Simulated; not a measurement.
`O[CH2][Ga]([OH])[F]` + H₂ → `[OH][GaH][F]` + CH₃OH  (hydrogenolysis of a Ga–C bond)

Program: an electronic-structure code. Geometries: PBE0-D4/def2-TZVP. ΔE: electronic, gas phase. CCSD(T)/CBS adds triple-zeta CCSD(T) − MP2 to the extrapolated MP2 energy (def2 sets, frozen cores). This one scheme is used for every species. For Ga outer-core shells are correlated without core-valence functions, which leaves a few kJ/mol of doubt a bond. Scalar relativity is left out up to krypton. One conformer a species, not always the lowest.

`O[CH2][Ga]([OH])[F]`:

```xyz
9

O     1.729    0.957   -0.325
C     1.047   -0.159    0.205
Ga   -0.899    0.024   -0.089
O    -2.325   -1.015   -0.254
F    -1.330    1.731   -0.200
H     1.251    1.759   -0.096
H     1.243   -0.293    1.278
H     1.428   -1.048   -0.301
H    -2.144   -1.956   -0.218
```

H₂:

Cartesian coordinates in Å:
```
H 0.321 0.033 -0.187
H -0.321 -0.033 0.187
```

`[OH][GaH][F]`:

Z-matrix (Å, degrees):
```
Ga
O 1 1.771
F 1 1.746 2 111.1
H 1 1.545 2 128.8 3 180.0
H 2 0.959 1 114.5 3 -180.0
```

CH₃OH:

```xyz
6

C    -0.288    0.140    0.156
O     1.081   -0.016   -0.139
H    -0.369    0.953    0.879
H    -0.724   -0.760    0.606
H    -0.877    0.412   -0.729
H     1.177   -0.729   -0.773
```

```tsv
species	CCSD/CBS(def2) energy (Eh)
`O[CH2][Ga]([OH])[F]`	-2214.56098
H₂	-1.17544
`[OH][GaH][F]`	-2100.15159
CH₃OH	-115.60252
```

Q: Work out ΔE.

A: ΔE = (-2100.15159) + (-115.60252) − (-2214.56098) − (-1.17544) = -0.01769 Eh = -46.4 kJ/mol. CCSD(T)/CBS gives -40.5 kJ/mol.

Largest T1 diagnostic among the species: 0.015.

In def2-TZVPP, CCSD(T) changes the Hartree–Fock value by +32.9 kJ/mol (the triples alone add +6.0 kJ/mol) and MP2 changes it by +37.5 kJ/mol. The D4 term adds +8.3 kJ/mol with B3LYP and +4.5 kJ/mol with PBE0; it sums over pairs of atoms, weighted by their polarisabilities, and B3LYP, whose exchange is more repulsive, gets the larger term. From PBE to PBE0 (25 % exact exchange), in def2-TZVPP and without D4, ΔE moves by −8.7 kJ/mol.

B3LYP here is the variant with VWN-RPA as its local correlation; programs differ in this.

Wall-clock times of runs on species here (2 to 9 atoms): PBE0-D4/def2-TZVPP single point (4 runs), 0.05 to 2.8 s each on 2 to 4 threads; PBE0-D4/def2-TZVP relaxation (4 runs), 0.15 to 27 s each on 2 to 4 threads; CCSD(T)/def2-TZVPP single point (4 runs), 0.1 s to 2.6 min each on 2 to 4 threads; PBE0-D4/def2-TZVP vibrational analysis (3 runs), 0.15 to 46 s each on 2 threads. The processor was Arm Neoverse V2 (where recorded). Some hosts were shared, so the times are rough. The program was a development build.
